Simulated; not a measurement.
One change: `CC(C)BCl` becomes `CC(C)[Si]F`.

PBE0-D4/def2-TZVP geometries, multiplicity 1. Each molecule was computed in one conformer, which needn't be the lowest.

```csv
property,`CC(C)BCl`
LUMO energy (PBE/def2-TZVPP) / eV,-2.19
HOMO–LUMO gap (ωB97M-V/def2-TZVPP) / eV,11.23
LUMO energy (ωB97M-V/def2-TZVPP) / eV,0.78
LUMO energy (PBE0/def2-TZVPP) / eV,-1.20
HOMO energy (PBE/def2-TZVPP) / eV,-6.82
HOMO energy (B3LYP/def2-TZVPP) / eV,-7.97
```

Task: What does the change do to each property? (An estimate is asked.)

Result: Computed: 
| property | `CC(C)[Si]F` | shift |
| --- | --- | --- |
| LUMO energy (PBE/def2-TZVPP) / eV | -2.91 | -0.72 |
| HOMO–LUMO gap (ωB97M-V/def2-TZVPP) / eV | 8.33 | -2.90 |
| LUMO energy (ωB97M-V/def2-TZVPP) / eV | -0.08 | -0.86 |
| LUMO energy (PBE0/def2-TZVPP) / eV | -2.07 | -0.87 |
| HOMO energy (PBE/def2-TZVPP) / eV | -5.22 | 1.60 |
| HOMO energy (B3LYP/def2-TZVPP) / eV | -6.16 | 1.81 |

With PBE0 the HOMO rises by 1.85 eV and the LUMO falls by 0.87 eV, so the gap narrows by about 2.72 eV. PBE moves the HOMO by 1.60 eV and ωB97M-V by 2.03 eV. The zero-point energy changes by -31.4 kJ/mol with -3 modes.

B3LYP here is the variant with VWN-RPA as its local correlation; programs differ in this.

Positive LUMOs are unbound, so they and the gaps depend on the basis.

Wall times of runs on species here (12 to 13 atoms): PBE0-D4/def2-TZVPP single point (2 runs), 3 to 3.2 s each; B97M-V/def2-TZVPP single point (2 runs), 8.5 to 11 s each; PBE0-D4/def2-TZVP relaxation (2 runs), 42 to 49 s each; PBE0-D4/def2-TZVP vibrational analysis (2 runs), 2.7 to 3.2 min each. They ran on 4 threads of Arm Neoverse V1 or Arm Neoverse V2. The hosts were shared with other jobs. The program was a development build.
